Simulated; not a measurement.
The numbers below are computed, except where a source is named.
All-electron atom: Cd2+ in [Kr] 4d10 (the NIST ground configuration). Code: a radial shooting solver on a logarithmic mesh with Libxc functionals. Model: Dirac Kohn-Sham, LDA (Slater exchange, Perdew-Wang correlation), spin-unpolarised, spherical densities, point nucleus; speed of light set to 171.295 atomic units (1.25 times the physical value, a model run).

Spin-orbit splittings of the eigenvalues, e(l+1/2) - e(l-1/2), with zeta = 2 splitting/(2l+1) and mean radii in bohr:

shell,occ.,splitting (eV),zeta (eV),<r> j=l-1/2,<r> j=l+1/2
2p,6,119.6,79.74,0.1135,0.1168
3p,6,21.30,14.20,0.3548,0.3617
3d,10,4.473,1.789,0.3336,0.3358
4p,6,3.652,2.434,0.9510,0.9709
4d,10,0.4655,0.1862,1.243,1.254

The run behind this needed 0.1 s on one thread (processor not recorded).
